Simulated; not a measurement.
Al(SbMe3)H3 (C3H12AlSb), relaxed as a singlet with RKS r2SCAN-D4/def2-SVP, starting from the GFN2-xTB geometry. Force threshold 0.02 eV/Å.

In the def2 sets Sb takes a core potential; there is no spin–orbit coupling.

Start:

Cartesian coordinates in Å:
```
Al 1.271 1.728 -2.085
Sb 0.104 0.109 -0.141
C -0.673 0.967 1.680
C -1.657 -1.052 -0.595
C 1.171 -1.501 0.825
H -1.102 0.193 2.308
H -1.437 1.698 1.437
H 0.127 1.464 2.217
H -2.451 -0.389 -0.921
H -1.436 -1.751 -1.395
H -1.983 -1.600 0.283
H 1.513 -2.208 0.078
H 2.033 -1.101 1.348
H 0.523 -2.008 1.533
H 2.299 2.413 -1.113
H -0.053 2.493 -2.456
H 1.752 0.545 -3.003
```

```json
{"step": "1", "energy (eV)": "-16435.8866", "largest force component (eV/Å)": "0.593", "SCF passes": "17"}
{"step": "2", "energy (eV)": "-16435.9017", "largest force component (eV/Å)": "1.059", "SCF passes": "18"}
{"step": "3", "energy (eV)": "-16435.9699", "largest force component (eV/Å)": "0.132", "SCF passes": "19"}
{"step": "4", "energy (eV)": "-16435.9715", "largest force component (eV/Å)": "0.051", "SCF passes": "20"}
{"step": "5", "energy (eV)": "-16435.9717", "largest force component (eV/Å)": "0.016", "SCF passes": "13"}
```

Force components are those of the run's own axes.

End:

```xyz
17

Al    1.242    1.675   -2.024
Sb    0.065    0.069   -0.090
C    -0.683    1.006    1.701
C    -1.689   -1.063   -0.627
C     1.213   -1.513    0.820
H    -1.127    0.247    2.362
H    -1.443    1.752    1.429
H     0.145    1.511    2.218
H    -2.473   -0.372   -0.969
H    -1.439   -1.752   -1.446
H    -2.047   -1.632    0.243
H     1.552   -2.209    0.040
H     2.092   -1.081    1.320
H     0.593   -2.048    1.554
H     2.320    2.404   -1.086
H    -0.074    2.493   -2.439
H     1.753    0.514   -3.005
```

By distances, no bond broke or formed. The bond that changes most is Al1–H17, from 1.57 to 1.60 Å (atoms count from 1).

No frequencies were taken in this run, so the end may be a saddle point.

Hardware: 2 threads of AMD EPYC 7R13 on a shared host. Wall time 17 s.
